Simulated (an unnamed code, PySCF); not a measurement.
Species: aluminum atom, Al, net charge 0, doublet state.

Wanted: ionisation energy (to the singlet state of charge +1; each state is the SCF solution reached for its spin), in eV. Correlated levels leave the core frozen unless marked. Open shells are spin-unrestricted. No spin-orbit coupling. No relativistic terms. Basis-set limits of correlation are two-point, X^-3; Hartree-Fock from the larger set. The bracket is a focal-point correction in the basis named.

Measured: 5.99 eV (NIST ASD by pymatgen's periodic table); it holds spin-orbit, relativistic and core-correlation effects that the calculations lack.

```
level                                                                      program  ionisation energy (eV)  error against measurement
-------------------------------------------------------------------------  -------  ----------------------  -------------------------
HF/def2-QZVPPD                                                             unnamed                    5.61                      -0.38
M06-2X/def2-TZVPD                                                            PySCF                    5.75                      -0.24
B2PLYP/def2-TZVPD                                                          unnamed                    5.88                      -0.11
MP2/aug-cc-pV(T+d)Z                                                        unnamed                    5.82                      -0.17
MP2/aug-cc-pVTZ                                                            unnamed                    5.82                      -0.17
MP2/aug-cc-pV(Q+d)Z                                                        unnamed                    5.85                      -0.14
RI-MP2/aug-cc-pVTZ                                                         unnamed                    5.82                      -0.17
RI-MP2/aug-cc-pV(Q+d)Z                                                     unnamed                    5.85                      -0.14
RI-MP2/aug-cc-pVQZ                                                         unnamed                    5.85                      -0.14
RI-MP2/def2-TZVPPD                                                         unnamed                    5.81                      -0.18
RI-MP2/def2-QZVPPD                                                         unnamed                    5.85                      -0.14
RI-MP2/CBS(def2-TZVPPD,def2-QZVPPD)                                        unnamed                    5.87                      -0.12
SCS-MP2/aug-cc-pVDZ                                                        unnamed                    5.73                      -0.26
SCS-MP2/def2-TZVPPD                                                        unnamed                    5.80                      -0.19
SCS-MP2/aug-cc-pV(Q+d)Z                                                    unnamed                    5.84                      -0.15
CCSD/aug-cc-pVQZ                                                           unnamed                    5.93                      -0.06
CCSD(T)/aug-cc-pV(T+d)Z                                                    unnamed                    5.95                      -0.04
CCSD(T)/aug-cc-pVQZ                                                        unnamed                    5.97                      -0.02
RI-MP2/CBS(aug-cc-pV(T+d)Z,aug-cc-pV(Q+d)Z)+[CCSD(T)-MP2]/aug-cc-pV(T+d)Z  unnamed                    5.99                       0.00
RI-MP2/CBS(def2-TZVPPD,def2-QZVPPD)+[CCSD(T)-MP2]/def2-TZVPPD              unnamed                    5.99                       0.00
CCSD(T)/CBS(aug-cc-pV(T+d)Z,aug-cc-pV(Q+d)Z)                               unnamed                    5.97                      -0.02
```

The unnamed code is a quantum-chemistry and plane-wave program.
